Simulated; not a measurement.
Reactions of CH9FN2Si2, SMILES `N[SiH2]C[SiH](N)F`.

Computed with an electronic-structure code on PBE0-D4/def2-TZVP structures; ΔE is electronic, products minus reactants. CCSD(T)/CBS adds triple-zeta CCSD(T) − MP2 to the extrapolated MP2 energy (def2 sets, frozen cores). This one scheme is used for every species. Double bonds are as drawn, so ΔE can hold a change between cis and trans. Elements past krypton have def2 core potentials. For Sb, Sn outer-core shells are correlated without core-valence functions, which leaves a few kJ/mol of doubt a bond. One conformer a species, not always the lowest.

(1) Order these by ΔE at CCSD(T)/CBS, lowest first. (Estimate.)
A. `N[SiH2]C[SiH](N)F` + NH₃ → `NC[SiH](N)F` + `N[SiH3]`
B. `N[SiH2]C[SiH](N)F` + PH₃ → `N[SiH](F)P` + `C[SiH2]N`
C. `N[SiH2]C[SiH](N)F` + `B/C=C/CF` → `B/C=C\[SiH](N)F` + `N[SiH2]CCF`
D. `N[SiH2]C[SiH](N)F` + `N[SiH](N)Cl` → `N[Si@H](F)N[Si@@H](N)Cl` + `C[SiH2]N`
E. `N[SiH2]C[SiH](N)F` + HCl → `N[SiH](F)Cl` + `C[SiH2]N`
F. `N[SiH2]C[SiH](N)F` + `[SiH3]S` → `N[SiH2]CS[SiH3]` + `N[SiH2]F`
G. `N[SiH2]C[SiH](N)F` + `[OH][SnH3]` → `N[SiH](F)[O][SnH3]` + `C[SiH2]N`
H. `N[SiH2]C[SiH](N)F` + `[OH][SbH2]` → `N[SiH](F)[O][SbH2]` + `C[SiH2]N`

Largest T1 diagnostic: 0.014, for `[OH][SbH2]`.

Results:

(1) G (-119.4 kJ/mol), H (-111.1 kJ/mol), E (-82.1 kJ/mol), D (-54.2 kJ/mol), B (+3.3 kJ/mol), C (+44.0 kJ/mol), F (+77.1 kJ/mol), A (+115.2 kJ/mol).

Wall-clock times of runs on species here (2 to 15 atoms): PBE0-D4/def2-TZVP relaxation (21 runs), 0.65 to 86 s each on 2 to 4 threads, plus one NVIDIA H100 GPU for 4 of the runs; PBE0-D4/def2-TZVP vibrational analysis (14 runs), 1.5 s to 3.6 min each on 2 to 4 threads. They ran on various AMD EPYC, Arm Neoverse and Intel Xeon processors (where recorded). Some hosts and some GPUs were shared with other jobs. The program was a development build.
